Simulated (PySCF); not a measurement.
Ligand exchange on a metal centre used in film growth or etching (Hf CH3-H). Gas-phase values, no solvent. One relaxed conformer stands for each flexible species; it need not be the lowest.

Computed with PySCF 2.14.0 with PBE-D3(BJ)/def2-TZVP // r2SCAN-D4/def2-SVP. All candidates: neutral, multiplicity 1. 

- HOMO–LUMO gap = 4.33 eV
- HOMO = -6.49 eV
- LUMO = -2.16 eV

**Question.** Name which member has these values.
A. [Hf(CH3)2(H)2]
B. [Hf(CH3)3(H)]
C. [Hf(H)4]

**Answer.** A, [Hf(CH3)2(H)2]. The others give [Hf(CH3)3(H)]: 4.59 eV, -6.26 eV, -1.67 eV; [Hf(H)4]: 4.05 eV, -7.12 eV, -3.07 eV
